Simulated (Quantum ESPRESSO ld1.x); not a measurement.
The table gives one normalised radial function P(r) = r R(r) (large component) of Fm8+ in [Rn] 5f6 (r in bohr). Calculated with ld1.x of Quantum ESPRESSO 7.5: Dirac Kohn-Sham, PBEsol, spin-unpolarised, spherical densities, point nucleus; open shells are shared between the two j in proportion to 2j + 1.

r,P
0.0005796,0.0731
0.0008928,0.0942
0.001375,0.1184
0.002118,0.1431
0.003263,0.1618
0.005026,0.1619
0.007741,0.1240
0.01192,0.0286
0.01837,-0.1183
0.02829,-0.2363
0.04358,-0.1600
0.06659,0.1598
0.1026,0.3249
0.158,-0.1596
0.2434,-0.4181
0.3749,0.4313
0.5774,0.3796
0.8894,-0.9251
1.37,-0.9468
2.11,-0.2277
3.251,-0.0111

Which n and l does it have? It may be an empty orbital.

Answer. n = 6, l = 0: the number of nodes gives n - l - 1 = 5, the rise at small r points to l (this Dirac orbital starts as r^gamma with gamma = sqrt((l + 1)^2 - (Z/c)^2) = 0.68; the j = 1/2 orbital of l + 1 starts with the same power, but with a smaller coefficient, and then steepens), and the extent must fit the shell. The curve is that of 6s1/2. 6s1/2: eigenvalue -177.03 eV, 5 radial nodes at r = 0.0131, 0.0551, 0.142, 0.310, 0.657 bohr, <r> = 1.16 bohr, 90 % of the charge inside 1.62 bohr.

Run time: the run behind this took 0.88 s on one thread (processor not recorded).
